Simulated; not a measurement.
Reactions of CH5FNY, SMILES `[CH3][Y]([NH2])[F]`.

Computed with an electronic-structure code on PBE0-D4/def2-TZVP structures; ΔE is electronic, products minus reactants. CBS: MP2 limit from def2 TZ/QZ plus the TZ coupled-cluster correction, frozen cores. This one scheme is used for every species. Functionals use def2-TZVPP. Elements past krypton have def2 core potentials. For V, Y outer-core shells are correlated without core-valence functions, which leaves a few kJ/mol of doubt a bond. Scalar relativity is left out up to krypton. Each species was taken in one conformer, which may not be the lowest.

| reaction | B2PLYP (kcal/mol) | ωB97M-V (kcal/mol) | CCSD(T)/CBS(def2) (kcal/mol) |
| --- | --- | --- | --- |
| `[CH3][Y]([NH2])[F]` + CH₄ → `[CH3][Y]([CH3])[F]` + NH₃ | 32.3 | 31.2 | 31.1 |
| `[CH3][Y]([NH2])[F]` + HCl → `[CH3][Y]([F])[Cl]` + NH₃ | -31.9 | -32.1 | -32.3 |
| `[CH3][Y]([NH2])[F]` + CH₃OH → `C[O][Y]([CH3])[F]` + NH₃ | -20.0 | -19.2 | -19.4 |
| `[CH3][Y]([NH2])[F]` + dimethylamine → `C[N](C)[Y]([NH2])[F]` + CH₄ | -30.3 | -28.6 | -29.8 |
| `[CH3][Y]([NH2])[F]` + `FC=C=S` → `[CH3][Y]([F])[F]` + `NC=C=S` | -42.3 | -41.7 | -42.4 |
| `[CH3][Y]([NH2])[F]` + HCl → `[NH2][Y]([F])[Cl]` + CH₄ | -64.9 | -63.7 | -63.6 |
| `[CH3][Y]([NH2])[F]` + H₂O → `[CH3][Y]([OH])[F]` + NH₃ | -19.1 | -18.8 | -18.1 |
| `[CH3][Y]([NH2])[F]` + `N[SiH2]OP` → `[NH2][Y]([NH2])[F]` + `C[SiH2]OP` | -14.1 | -13.3 | -13.6 |
| `[CH3][Y]([NH2])[F]` + `[CH3][V](=[NH])([F])[F]` → `[CH3][Y]([CH3])[F]` + `[NH]=[V]([NH2])([F])[F]` | 7.3 | 10.5 | 10.1 |
| `[CH3][Y]([NH2])[F]` + NH₃ → `[NH2][Y]([NH2])[F]` + CH₄ | -31.3 | -29.8 | -29.9 |

Largest T1 diagnostic: 0.030, for `[CH3][V](=[NH])([F])[F]`, so its coupled-cluster energy is less sure.

Wall times of runs on species here (2 to 14 atoms): PBE0-D4/def2-TZVPP single point (21 runs), 0.2 to 5.5 s each on 2 to 4 threads, plus one NVIDIA H100 GPU for one of the runs; PBE0-D4/def2-TZVP vibrational analysis (19 runs), 0.8 s to 3.1 min each on 2 to 4 threads. They ran on various AMD EPYC, Arm Neoverse and Intel Xeon processors (where recorded). Some hosts and some GPUs were shared, and the program was a development build.
